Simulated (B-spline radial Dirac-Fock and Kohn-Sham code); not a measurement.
# Elastic scattering of 20 keV electrons by neutral uranium

Method: relativistic (Dirac) partial waves in the static field of the Dirac-Fock atom with Furness-McCarthy exchange, without polarisation or absorption potentials. Computed with an atomic code on a B-spline grid.

```tsv
θ (°)	dσ/dΩ (a₀²/sr)	Sherman function
0	979	0.000
1	464	0.000
2	152	0.000
3	62.3	0.000
5	15.6	0.000
7	5.75	0.001
10	1.97	0.002
15	0.579	0.003
20	0.244	-0.001
25	0.129	-0.010
30	0.0769	-0.020
40	0.0329	-0.020
50	0.0167	0.034
60	0.00943	0.124
70	0.00586	0.188
80	0.00401	0.156
90	0.00309	0.002
100	0.00273	-0.204
110	0.00272	-0.354
120	0.00292	-0.404
130	0.00323	-0.378
140	0.00357	-0.314
150	0.00389	-0.237
160	0.00414	-0.157
170	0.00430	-0.078
180	0.00435	0.000
```

The total elastic cross section is 3.03 a₀², the first transport cross section 0.0736 a₀² and the second, weighted with (3/2) sin²θ, 0.127 a₀². The mean deflection is ⟨1 − cos θ⟩ = 0.0243, and 0.66 % of the collisions scatter beyond 90°.

On this grid of angles the cross section has a minimum near 110°.

Phase shifts modulo π (rad) for κ = −1 to −5: 0.503, -1.221, 0.825, 0.058, -0.494.
